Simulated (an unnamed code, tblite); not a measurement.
Series Co(CO)4X: vertical IE (eV) at several levels, gas phase, relaxed structures; the unnamed code, xTB through tblite. Raw xTB energies of ions are shifted by several eV. Singlets are spin-restricted. Names give formal oxidation states. The structures are stationary points that may keep the symmetry of their start. Remarks come from the PBE and PBE0 runs and from stability tests at other levels; not every state was tested. HOMO above LUMO (over both spins in singlets and doublets, within one spin in higher multiplets; at PBE or PBE0), or a gap under 0.15 eV within one spin, warns that the state may not be the lowest or that an electron is smeared out.

```json
{"species": "CoF(CO)4 (CoC4O4F)", "state": "singlet to doublet", "geometry": "r2SCAN-D4/def2-SVP", "GFN1-xTB": "15.84", "PBE-D4/def2-TZVP": "9.32", "r2SCAN-D4/def2-TZVP": "9.31", "remarks": "–"}
{"species": "CoH(CO)4 (C4HCoO4)", "state": "singlet to doublet", "geometry": "r2SCAN-D4/def2-SVP", "GFN1-xTB": "15.72", "PBE-D4/def2-TZVP": "9.37", "r2SCAN-D4/def2-TZVP": "9.28", "remarks": "–"}
{"species": "CoBr(CO)4 (CoC4BrO4)", "state": "singlet to doublet", "geometry": "PBE0-D4/def2-SVP", "GFN1-xTB": "15.15", "PBE-D4/def2-TZVP": "8.91", "r2SCAN-D4/def2-TZVP": "8.99", "remarks": "gap within one spin near zero at PBE or PBE0 (+1 doublet)"}
{"species": "CoCl(CO)4 (CoC4ClO4)", "state": "singlet to doublet", "geometry": "r2SCAN-D4/def2-SVP", "GFN1-xTB": "15.27", "PBE-D4/def2-TZVP": "9.16", "r2SCAN-D4/def2-TZVP": "9.22", "remarks": "gap within one spin near zero at PBE or PBE0 (+1 doublet)"}
{"species": "Co(CCH)(CO)4 (C6HCoO4)", "state": "singlet to doublet", "geometry": "PBE-D4/def2-SVP", "GFN1-xTB": "15.16", "PBE-D4/def2-TZVP": "8.85", "r2SCAN-D4/def2-TZVP": "8.87", "remarks": "–"}
{"species": "Co(PH2)(CO)4 (C4H2CoO4P)", "state": "singlet to doublet", "geometry": "r2SCAN-D4/def2-SVP", "GFN1-xTB": "14.96", "PBE-D4/def2-TZVP": "8.77", "r2SCAN-D4/def2-TZVP": "8.80", "remarks": "–"}
{"species": "Co(GeMe3)(CO)4 (C7H9CoGeO4)", "state": "singlet to doublet", "geometry": "r2SCAN-D4/def2-SVP", "GFN1-xTB": "14.29", "PBE-D4/def2-TZVP": "8.71", "r2SCAN-D4/def2-TZVP": "8.69", "remarks": "restricted SCF unstable in HF, gap within one spin near zero at PBE or PBE0 (+1 doublet)"}
```

Question: Estimate the column for PBE0-D4/def2-TZVP.

Answer: CoF(CO)4 (CoC4O4F) 9.11; CoH(CO)4 (C4HCoO4) 8.97; CoBr(CO)4 (CoC4BrO4) 8.89; CoCl(CO)4 (CoC4ClO4) 9.09; Co(CCH)(CO)4 (C6HCoO4) 8.82; Co(PH2)(CO)4 (C4H2CoO4P) 8.68; Co(GeMe3)(CO)4 (C7H9CoGeO4) 8.44.

Over the 7 species that have every level, the mean is 15.20 at GFN1-xTB, 9.01 at PBE-D4/def2-TZVP, 9.02 at r2SCAN-D4/def2-TZVP, 8.86 at PBE0-D4/def2-TZVP.

Timing: 103 timed runs behind this (inputs of 10 to 22 atoms), on 1 to 4 threads of various AMD EPYC and Arm Neoverse processors, plus one NVIDIA H100 GPU for 36 of the runs. For example: r2SCAN-D4/def2-TZVP single point in the unnamed code (23 runs, 10 to 22 atoms), 3 s to 2.1 min each on 2 to 4 threads, plus one NVIDIA H100 GPU for 11 of the runs; PBE-D4/def2-SVP relaxation in the unnamed code (12 atoms), 13 s on one NVIDIA H100 GPU, with 2 threads; PBE0-D4/def2-SVP relaxation in the unnamed code (10 atoms), 28 s on 4 threads. Each time covers all that its run computed. The hosts and some GPUs were shared with other jobs. The unnamed code was a development build.
